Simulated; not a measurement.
The numbers below are computed, except where a source is named.
Tc3+, 40 electrons, occupied as [Kr] 4d4.

Level of theory: Dirac Kohn-Sham, LDA (Slater exchange, Perdew-Wang correlation), spin-unpolarised, spherical densities, finite nucleus; open shells fill j = l - 1/2 first; Fermi nuclear charge, rms radius 4.4112 fm (a radial shooting solver on a logarithmic mesh with Libxc functionals).

Energy parts (hartree):
| part | energy |
|---|---|
| total | -4279.97144 |
| kinetic | 4444.58757 |
| electron-nucleus | -10302.12408 |
| Hartree | 1700.75541 |
| exchange-correlation | -123.19033 |

Orbitals (lengths in bohr, moments of r in powers of bohr; r(max) is where P^2 peaks):
orbital  occ.  eigenvalue (hartree)   r(max)  small-component weight
1s1/2       2             -766.5945  0.02231                2.46e-02
2s1/2       2             -110.3491   0.1264                5.06e-03
2p1/2       2             -101.9150  0.09815                5.08e-03
2p3/2       4             -97.57650   0.1021                4.90e-03
3s1/2       2             -20.13419   0.3729                1.36e-03
3p1/2       2             -16.89011   0.3596                1.31e-03
3p3/2       4             -16.16380   0.3691                1.27e-03
3d3/2       4             -10.40154   0.3092                1.15e-03
3d5/2       6             -10.26174   0.3120                1.14e-03
4s1/2       2              -3.80530   0.9461                3.27e-04
4p1/2       2              -2.84558    1.001                2.80e-04
4p3/2       4              -2.73307    1.026                2.68e-04
4d3/2       4              -1.30356    1.231                1.63e-04
4d5/2       0              -1.29071    1.242                1.60e-04
4f5/2       0              -0.36396    3.424                2.06e-05
4f7/2       0              -0.36390    3.425                2.06e-05
5s1/2       0              -1.02785    2.365                6.85e-05
5p1/2       0              -0.79942    2.687                5.50e-05
5p3/2       0              -0.78196    2.743                5.35e-05
5d3/2       0              -0.46937    3.807                3.45e-05
5d5/2       0              -0.46718    3.828                3.43e-05

The highest occupied level is 4d3/2 at -35.472 eV. Summed over all electrons, <r^2> = 26.17 bohr^2, which gives a Langevin (diamagnetic) susceptibility term of -20.7 x 10^-6 cm^3/mol. The electron density at the nucleus is 9.971e+04 e/bohr^3.

Cost: the calculation behind this took 0.11 s (wall time) on one thread of AMD EPYC 7R43. The host was shared, so the time is rough.
